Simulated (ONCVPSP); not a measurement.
## Logarithmic derivatives: boron (B), ONCV

```
Element                 : B (Z = 5)
Generator               : ONCVPSP 4.0.1
Type                    : optimised norm-conserving Vanderbilt (ONCV)
Functional              : PBEsol
Relativity              : scalar-relativistic
Frozen core             : [He]
Valence charge          : 3
Reference configuration : 2s2 2p1
Partial waves           : 2s: rc 1.65 bohr, ncon 4, nbas 8, qcut 3.5 1/bohr, 3 projectors, debl 3.4 Ha; 2p: rc 3.35 bohr, ncon 4, nbas 8, qcut 3.9 1/bohr, 2 projectors, debl 0.4 Ha; d scattering state at 0.14 Ha: rc 3.05 bohr, ncon 5, nbas 8, qcut 3.3 1/bohr, 3 projectors, debl 1.6 Ha
Local potential         : polynomial inside 1.35 bohr (lpopt 5, dvloc0 6 Ha)
Core correction         : Teter function, fcfact 2.5, rcfact 1.25
```

The phase is arctan(r·R′/R) of the radial function R(r), unwrapped; energies in Ha, scanned from -2 to 5 Ha. A pole is an energy at which the radial function vanishes at the test radius. The pseudo phase is shifted by a multiple of π to meet the all-electron one at the reference energy, and phase errors are pseudo minus all-electron; the curves can meet again beyond the range given. Levels narrower than the energy grid can be missing from the lists of poles.

| channel | radius (bohr) | reference energy (Ha) | poles, all-electron | poles, pseudo | unbroken range about the reference energy with phases within 0.05 rad | phase error 1 Ha above the reference energy (rad) |
| --- | --- | --- | --- | --- | --- | --- |
| s | 1.68 | -0.34 | 1.34 | 1.34 | the whole range | -0.000 |
| p | 3.40 | -0.13 | -0.01, 1.32, 3.58 | -0.01, 1.36, 4.40 | below 1.8 | +0.004 |
| d | 3.09 | 0.14 | 1.08, 3.33 | 1.08, 3.33 | the whole range | -0.000 |

Phases in the p channel:

```csv
E (Ha),all-electron,pseudo
-1.98,1.393,1.393
-1.80,1.383,1.383
-1.62,1.370,1.370
-1.44,1.354,1.354
-1.26,1.334,1.334
-1.08,1.307,1.307
-0.90,1.270,1.270
-0.72,1.211,1.212
-0.54,1.103,1.103
-0.36,0.792,0.792
-0.18,-0.792,-0.792
0.00,-1.603,-1.603
0.18,-1.919,-1.919
0.36,-2.525,-2.524
0.54,-3.856,-3.852
0.72,-4.362,-4.358
0.90,-4.536,-4.531
1.08,-4.628,-4.622
1.26,-4.692,-4.683
1.44,-4.747,-4.733
1.62,-4.807,-4.781
1.80,-4.887,-4.836
1.98,-5.042,-4.911
2.16,-5.570,-5.044
2.34,-7.075,-5.385
2.52,-7.529,-6.510
2.70,-7.667,-7.320
2.88,-7.734,-7.554
3.06,-7.777,-7.655
3.24,-7.808,-7.712
3.42,-7.834,-7.749
3.60,-7.857,-7.777
3.78,-7.880,-7.799
3.96,-7.904,-7.817
4.14,-7.934,-7.833
4.32,-7.974,-7.848
4.50,-8.038,-7.861
4.68,-8.173,-7.875
4.86,-8.649,-7.890
```

Cost: the ONCVPSP run behind this took 4 s (wall time) on one thread (processor not recorded).
